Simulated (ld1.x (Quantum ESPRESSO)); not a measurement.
**astatine (At), RRKJ: configuration errors across variants**

```
Element                 : astatine (At)
Generator               : ld1.x (Quantum ESPRESSO) 7.5
Type                    : norm-conserving RRKJ (Kleinman–Bylander form)
Functional              : PBE
Relativity              : scalar-relativistic
Frozen core             : [Xe] 4f14
Valence charge          : 17
Reference configuration : 5d10 6s2 6p5
Partial waves           : 6s (bound): rc 1.55 bohr; 6p (bound): rc 1.80 bohr; 5d (bound): rc 1.10 bohr
Local potential         : the d channel
Core correction         : a·sin(br)/r model core inside 0.60 bohr
rho0                    : 0.001
```

All-electron excitation energies from the reference (eV): (1) 5d10 6s2 6p4 10.484; (2) 5d10 6s2 6p3 29.187; (3) 5d10 6s2 6p2 56.813; (4) 5d10 6s1 6p5 24.023; (5) 5d10 6s2 6p1 93.928; (6) 5d10 6s1 6p6 12.865.

Tests that are not counted but printed errors over 1 eV. “base”: 5d9 6s2 6p5 (solver errors, printed error -2462 eV). “core correction a·sin(br)/r model core inside 0.78 bohr”: 5d9 6s2 6p5 (solver errors, printed error -2245 eV). “all radii but the core radius scaled by about 1.03 (s 1.60, p 1.86, d 1.14 bohr)”: 5d9 6s2 6p5 (solver errors, printed error -2279 eV); 5d10 6s2 6p2 (solver errors, printed error -19.7 eV); 1 more.

5 further variants failed, have other tests or another functional or relativity, and are left out.

A true bound ghost makes a file unfit for plane-wave use even where its test errors are small: the radial tests pick states by their node count and pass the ghost by. Where a test does run into it, the solver fails or the error is huge.

Errors AE − PS in meV (a dash: test not solved or not reliable):

| change | (1) | (2) | (3) | (4) | (5) | (6) | bound ghosts |
| --- | --- | --- | --- | --- | --- | --- | --- |
| base | -13 | -44 | -82 | -46 | -103 | -18 | s, p |
| core correction a·sin(br)/r model core inside 0.78 bohr | -13 | -44 | -82 | -46 | -103 | -18 | s, p |
| all radii but the core radius scaled by about 1.03 (s 1.60, p 1.86, d 1.14 bohr) | -9.3 | -31 | – | -32 | – | -15 | s, p |

**Question.** Give the same row for: local potential the s channel.

**Answer.** -2.8, -3.8, -4.6, -1.3, -14, -6.2; bound ghosts: none.

Run times: 4 timed runs behind this needed 1.5 to 2.7 s of wall time each, on one thread (processor not recorded).
